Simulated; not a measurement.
All-electron atom: Cm V in [Hg] 5f(5/2: 6, 7/2: 1) 6p(1/2: 1, 3/2: 4) (not the ground configuration). Method: Dirac Kohn-Sham, BLYP, spin-unpolarised, spherical densities, finite nucleus; Fermi nuclear charge, rms radius 5.8153 fm; computed with a radial shooting solver on a logarithmic mesh with Libxc functionals.

X-ray form factor f0, the Fourier transform of the density (f0(0) = 92):

sin(theta)/lambda (1/angstrom)  f0 (electrons)
0.05                                    91.164
0.1                                     88.797
0.15                                    85.270
0.2                                     81.055
0.25                                    76.594
0.3                                     72.216
0.4                                     64.349
0.5                                     57.846
0.6                                     52.438
0.8                                     43.871
1                                       37.405
1.25                                    31.184
1.5                                     26.191
2                                       18.992

The run behind this took 0.27 s of wall time on one thread (processor not recorded).
